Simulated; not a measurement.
Results of a calculation; reference values are marked as such.
The palladium ion Pd4+, configuration [Ar] 3d10 4s2 4p5 4d6 4f1 (not the ground configuration). Level of theory: scalar-relativistic Kohn-Sham, LDA (Slater exchange, Perdew-Wang correlation), spin-polarised, spherical densities, finite nucleus; open shells are filled with parallel spins first (spin-orbit coupling, left out, can overturn this in heavy ions); Fermi nuclear charge, rms radius 4.5318 fm (a radial shooting solver on a logarithmic mesh with Libxc functionals).

Normalised radial functions P(r) = r R(r), r in bohr:

| r | 4s down | 4p down |
|---|---|---|
| 0.001257 | 0.0556 | 0.0011 |
| 0.001663 | 0.0710 | 0.0018 |
| 0.002218 | 0.0906 | 0.0030 |
| 0.002935 | 0.1139 | 0.0050 |
| 0.003914 | 0.1422 | 0.0083 |
| 0.005221 | 0.1745 | 0.0139 |
| 0.006908 | 0.2079 | 0.0226 |
| 0.009213 | 0.2407 | 0.0371 |
| 0.01219 | 0.2644 | 0.0592 |
| 0.01626 | 0.2698 | 0.0938 |
| 0.02151 | 0.2425 | 0.1424 |
| 0.02869 | 0.1653 | 0.2098 |
| 0.03796 | 0.0327 | 0.2888 |
| 0.05063 | -0.1538 | 0.3685 |
| 0.06753 | -0.3446 | 0.4124 |
| 0.08936 | -0.4464 | 0.3706 |
| 0.1192 | -0.3550 | 0.1902 |
| 0.1577 | -0.0297 | -0.1198 |
| 0.2103 | 0.4255 | -0.4703 |
| 0.2783 | 0.6836 | -0.6319 |
| 0.3712 | 0.4509 | -0.4078 |
| 0.4911 | -0.2401 | 0.1787 |
| 0.655 | -0.9765 | 0.8429 |
| 0.8736 | -1.2155 | 1.1471 |
| 1.156 | -0.9102 | 0.9671 |
| 1.542 | -0.4305 | 0.5418 |
| 2.04 | -0.1293 | 0.2036 |
| 2.721 | -0.0208 | 0.0445 |
| 3.6 | -0.0017 | 0.0054 |
| 4.801 | 0.0000 | 0.0003 |
| 6.353 | 0.0000 | 0.0000 |
| 8.473 | 0.0000 | 0.0000 |

4s down: eigenvalue -147.65 eV, 3 radial nodes at r = 0.0401, 0.161, 0.451 bohr, <r> = 0.923 bohr, 90 % of the charge inside 1.34 bohr. 4p down: eigenvalue -112.36 eV, 2 radial nodes at r = 0.143, 0.456 bohr, <r> = 1.000 bohr, 90 % of the charge inside 1.47 bohr.

The run behind this took 0.2 s of wall time on one thread of AMD EPYC 7R43. The host was shared, so the time is rough.
